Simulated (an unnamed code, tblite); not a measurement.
M(CO)(CN) with several metals: vertical IE (eV) at several levels, gas phase, relaxed structures; the unnamed code, xTB through tblite. Core potentials for Ag, Au in the def2 sets, no spin–orbit coupling. Raw xTB energies of ions are shifted by several eV. Names give formal oxidation states. The structures are stationary points that may keep the symmetry of their start.

```csv
species,state,geometry,GFN2-xTB,PBE-D4/def2-TZVP,r2SCAN-D4/def2-TZVP,PBE0-D4/def2-TZVP
Cu(CO)(CN) (CuC2NO),singlet to doublet,PBE0-D4/def2-SVP,13.96,10.43,10.48,10.66
Au(CO)(CN) (AuC2NO),singlet to doublet,PBE-D4/def2-SVP,14.24,10.91,11.04,11.14
Ag(CO)(CN) (AgC2NO),singlet to doublet,PBE0-D4/def2-SVP,13.96,10.27,10.37,10.56
```

Over the 3 species that have every level, the mean is 14.05 at GFN2-xTB, 10.54 at PBE-D4/def2-TZVP, 10.63 at r2SCAN-D4/def2-TZVP, 10.79 at PBE0-D4/def2-TZVP.

Hardware: 41 timed runs behind this (inputs of 5 atoms), on 1 to 4 threads of AMD EPYC 7B13 or AMD EPYC 9R45. The unnamed code was a development build.
